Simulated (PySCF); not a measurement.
I$_{3}$Zr, charge +1, singlet, at a GFN2-xTB geometry (such geometries of metal compounds can be far from the true shape) (the multiplicity is a formal guess) (all electrons, no relativity). Base run: PBE/3-21G in PySCF.

Input for PySCF:
```python
from pyscf import gto, scf, dft

mol = gto.Mole()
mol.atom = '''
    Zr   -0.39336319    0.40525880    0.89381686
    I    -1.84730484   -1.56262782   -0.41912409
    I     0.06718708    2.11587631   -1.24441120
    I     2.07699564   -0.85910419    0.98895652
'''
mol.basis = '3-21g'
mol.charge = 1
mol.verbose = 4
mol.build()

mf = dft.RKS(mol)
mf.xc = 'pbe'
mf.kernel()
mf.analyze()
```

The base run was repeated with changes; each row names its change, and settings that it needs were set with it.

```tsv
change	ΔE vs base (eV)	<S^2>	SCF cycles	outcome
base	0.00	0.000	11	converged
charge = 0; multiplicity = 2	-6.88	0.758	12	converged
charge = 2; multiplicity = 4; reference = restricted open-shell	-	-	50	not converged
reference = unrestricted	0.00	0.000	11	converged
charge = 2; multiplicity = 2; reference = restricted open-shell	-	-	12	not converged
charge = 1; multiplicity = 3	1.81	2.002	18	converged
charge = 1; multiplicity = 5	-	-	50	not converged
charge = 3; multiplicity = 1	-	-	50	not converged
charge = 2; multiplicity = 2	13.24	0.766	12	converged
charge = 2; multiplicity = 4	-	-	50	not converged
```

Open shells are given as the SCF converged; they aren't shown to be the lowest states, and a large step between rows can be another state.

All states are at the same geometry, so the differences are vertical. Another spin state of an ion may lie lower. Anions depend strongly on diffuse functions, and one that lies above the neutral species isn't bound at this level. A row whose <S^2> is well above S(S+1) is a mixture of spin states.
